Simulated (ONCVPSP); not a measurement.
# americium (Am): one change to an ONCV potential, before and after

```
Element                 : Am
Generator               : ONCVPSP 4.0.1
Type                    : optimised norm-conserving Vanderbilt (ONCV)
Functional              : PBE
Relativity              : scalar-relativistic
Frozen core             : [Xe] 4f14 5d10 5f6
Valence charge          : 11
Reference configuration : 6s2 6p6 6d1 7s1.5 7p0.5
Partial waves           : 6s+7s: rc 2.05 bohr, ncon 5, nbas 10, qcut 5.2 1/bohr, 2 projectors; 6p+7p: rc 2.65 bohr, ncon 3, nbas 6, qcut 5.3 1/bohr, 2 projectors; 6d: rc 3.95 bohr, ncon 4, nbas 9, qcut 4.3 1/bohr, 3 projectors, debl 0.5 Ha
Local potential         : polynomial inside 1.30 bohr (lpopt 5, dvloc0 1 Ha)
Core correction         : Teter function, fcfact 1.75, rcfact 1.8
```

Change: s: rc 2.14.

Cutoffs: the cutoffs (Ha) at which the residual kinetic energy of the hardest occupied pseudo-wave falls to 1 and 0.1 mHa per electron; they do not see the model core or the augmentation charge, which bear on the density cutoff. Errors are all-electron minus pseudo energies relative to the spin-unpolarised reference configuration.

Q: Predict the effect on cutoff, ghosts and configuration errors.

A: The potential gets softer (12 Ha and 32 Ha → 11 Ha and 16 Ha); both files keep a bound ghost (s); the errors of the 4 common tests hardly move. A larger radius leaves more room for a smooth pseudo-wave, so fewer plane waves are needed.

| quantity | base | changed |
| --- | --- | --- |
| cutoff, loose | 12 Ha | 11 Ha |
| cutoff, tight | 32 Ha | 16 Ha |
| loose cutoff by channel | s 12 Ha, p 5.3 Ha, d 5.0 Ha | s 11 Ha, p 5.3 Ha, d 5.0 Ha |
| bound ghosts | s | s |
| GHOST(+) flags under 300 eV | p at 36.1 eV, d at 205.1 eV | p at 36.1 eV, d at 205.1 eV |
| error for 6s2 6p6 6d1 7s2 7p0, meV [ΔE -1.70 eV] | -0.3 | -0.3 |
| error for 6s2 6p6 6d1 7s1 7p0, meV [ΔE 5.34 eV] | -5.0 | -5.0 |
| error for 6s2 6p6 6d1 7s0 7p0, meV [ΔE 17.98 eV] | -75 | -76 |
| error for 6s2 6p6 6d1 7s1 7p1, meV [ΔE 1.76 eV] | -2.5 | -2.5 |
| p: phases at 2.69 bohr within 0.05 rad from the reference energy up to (Ha; the scan ends near 5) | 1.1 | 1.1 |
| d: phases at 4.01 bohr within 0.05 rad from the reference energy up to (Ha; the scan ends near 5) | 2.3 | 2.3 |
| rms error of d²Exc/dni dnj with the model core, mHa | 1.19 | 1.16 |

 A true bound ghost makes a file unfit for plane-wave use even where its test errors are small: the radial tests pick states by their node count and pass the ghost by.

The phases are scanned on a grid, which can step over a narrow ghost, so a range of agreement may be shorter than given.

Two timed runs behind this took 11 s of wall time each, on one thread (processor not recorded).
